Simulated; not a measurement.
Program: an electronic-structure code.

The input (input.yaml):

```yaml
crystal:
  lattice:
    - [0.0, 3.57, 3.57]
    - [3.57, 0.0, 3.57]
    - [3.57, 3.57, 0.0]
  atoms:
    - { symbol: C, position: [0.00697168, -0.00799864, 0.0042728] }
    - { symbol: C, position: [0.1307963, 0.12110312, 0.12608385] }
    - { symbol: C, position: [0.01647189, -0.00442082, 0.50097126] }
    - { symbol: C, position: [0.13140334, 0.12032958, 0.63030167] }
    - { symbol: C, position: [0.00634837, 0.49404005, -1.339e-05] }
    - { symbol: C, position: [0.13074007, 0.61841611, 0.12527114] }
    - { symbol: C, position: [0.00713143, 0.49345634, 0.49859219] }
    - { symbol: C, position: [0.13129006, 0.61765139, 0.62666337] }
    - { symbol: C, position: [0.50510446, -0.00618753, 0.00316823] }
    - { symbol: C, position: [0.63101724, 0.11968359, 0.12215855] }
    - { symbol: C, position: [0.492524, -0.01580026, 0.4860741] }
    - { symbol: C, position: [0.64064486, 0.13223156, 0.63917021] }
    - { symbol: C, position: [0.50367169, 0.49398588, -0.00081933] }
    - { symbol: C, position: [0.63275611, 0.61783481, 0.1209939] }
    - { symbol: C, position: [0.50440866, 0.49336999, 0.49495442] }
    - { symbol: C, position: [0.62920852, 0.60822635, 0.62427423] }
    - { symbol: H, position: [0.70270683, 0.92117208, 0.5634396] }
total_charge: 1
basis:
  ecutwfc: 500.0
kpoints:
  mp_grid: { grid: [3, 3, 3] }
hamiltonian:
  xc: r2scan
  dispersion: d3bj
scf:
  occupations: { method: gaussian, width: 0.02 }
  lower_state_search: "off"
  max_iter: 95
neb:
  images: 5
  f_tol: 0.05
  initial_path: idpp
  max_iterations: 8
  optimiser: quickmin
  spring: { min: 2.0, max: 10.0 }
  final_atoms:
    - { symbol: C, position: [-0.01326326, 0.03578187, -0.00730806] }
    - { symbol: C, position: [0.12473605, 0.13757025, 0.12928011] }
    - { symbol: C, position: [-0.00097783, 0.0002533, 0.50715368] }
    - { symbol: C, position: [0.13076849, 0.11733469, 0.63139629] }
    - { symbol: C, position: [-0.00479388, 0.50685026, 0.00440361] }
    - { symbol: C, position: [0.13922663, 0.58835083, 0.14018715] }
    - { symbol: C, position: [0.00124366, 0.4866366, 0.51644804] }
    - { symbol: C, position: [0.12695336, 0.62392148, 0.63133526] }
    - { symbol: C, position: [0.49953904, 0.00257699, 0.00368393] }
    - { symbol: C, position: [0.62264493, 0.12648116, 0.13093812] }
    - { symbol: C, position: [0.50470178, -0.00380993, 0.50685882] }
    - { symbol: C, position: [0.62567093, 0.1249858, 0.63069754] }
    - { symbol: C, position: [0.50338728, 0.49756028, 0.00500476] }
    - { symbol: C, position: [0.62128835, 0.62792692, 0.13268219] }
    - { symbol: C, position: [0.50031405, 0.49915461, 0.50628979] }
    - { symbol: C, position: [0.62645373, 0.62155402, 0.63073322] }
    - { symbol: H, position: [1.06367709, 0.81213661, 0.2044499] }
  order_check: true
```

Command:

```bash
$ dft run input.yaml --threads 2 --pin off --max-ram 5120MiB --backend cpu --events-out ev --progress --plain --runs-dir out
```

**Question.** What happens when this is run?

**Answer.** The program refused the input.

```
Error: YAML parse error: error: line 41 column 14: unknown variant `quickmin`, expected one of quadratic_models, fire, lbfgs
  --> <input>:41:14
   |
39 |   initial_path: idpp
40 |   max_iterations: 8
41 |   optimiser: quickmin
   |              ^ unknown variant `quickmin`, expected one of quadratic_models, fire, lbfgs
42 |   spring: { min: 2.0, max: 10.0 }
43 |   final_atoms:
```

The r2SCAN-D3(BJ) path search behind this (17 atoms in its input) lasted 0.03 s of wall time on 2 threads of Intel Xeon Platinum 8488C (Sapphire Rapids). The host was shared with other jobs. The program was a development build.
